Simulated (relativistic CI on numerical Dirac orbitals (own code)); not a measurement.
**One change at a time: No25+**

Base calculation: Dirac-Coulomb-Breit CI, KLI orbitals optimised for each configuration, model QED, unscaled Slater integrals.

CI space (outside the closed core [Kr] 4d10 4f14): 5s2 5p6 5d9, 5s2 5p6 5d8 5f, 5s2 5p5 5d10, 5s2 5p6 5d8 6s, 5s2 5p6 5d8 5g, 5s 5p6 5d10, 5s2 5p5 5d9 5f, 5s2 5p6 5d8 6p, 5s2 5p6 5d7 5f 6s, 5s2 5p6 5d7 6s 6p, 5s2 5p5 5d9 5g, 5s 5p6 5d9 5f, 5s2 5p6 5d8 6d, 5s2 5p5 5d9 6s, 5s2 5p6 5d7 6s2, 5s2 5p6 5d6 5f 6s2, 5s2 5p6 5d6 5g 6s2, 5s2 5p5 5d7 5f 6s2. Double excitations out of closed p, d and f shells are left out; levels of such configurations are missing from the list, as are those of other unlisted configurations, and high levels can miss mixing partners.

The lowest level and the first level of each name with at least 55 % of one term (blank where a level has no safe partner in the second run):

```tsv
Level	Base (cm⁻¹)	Shift (cm⁻¹)
5s2 5p6 5d9 2D_5/2	0	0
5s2 5p6 5d9 2D_3/2	160252	-323
5s2 5p5 5d10 2P°_3/2	1207561	+1168
5s2 5p6 5d8 6s 4F_9/2	1281664	-4074
5s2 5p6 5d8 5f 4I°_15/2	1282136	+117
5s2 5p6 5d8 5f 4H°_13/2	1293468	+115
5s2 5p6 5d8 6s 2F_7/2	1296993	-4072
5s2 5p6 5d8 5f 4F°_3/2	1386736	-76
5s2 5p6 5d8 5f 4I°_11/2	1413775	-77
5s2 5p6 5d8 5f 2K°_13/2	1428112	-82
5s2 5p6 5d8 6s 4F_7/2	1440238	-4392
5s2 5p6 5d8 6s 4F_5/2	1442379	-4394
5s2 5p6 5d8 5f 2K°_15/2	1460863	-202
5s2 5p6 5d8 6s 4P_3/2	1461255	-4394
```

At this charge energies of transitions that change n are usually good to better than 1 %, and those within a shell (Δn = 0) to a few per cent.

One thing was changed in a second run, which moved the levels as shown. Which?
A. QED terms removed
B. configuration mixing switched off
C. Breit term removed
D. only the first 3 configurations

A. QED terms removed. QED shifts follow the density of s (and p1/2) electrons at the nucleus, so configurations move by their count of such electrons; where none moves, the smaller shifts of p3/2 electrons and of j = l + 1/2 against j = l − 1/2 set the pattern.

LS names give the leading component of a level, which can be under half, so a name can repeat, a term be missing and a line seem to break the LS rules.

Time and hardware: of two timed runs behind this, the shorter took 2.9 s of wall time and the longer 3.2 s, on one thread of Intel Xeon Platinum 8375C (Ice Lake). The hosts were shared, so the times are rough.
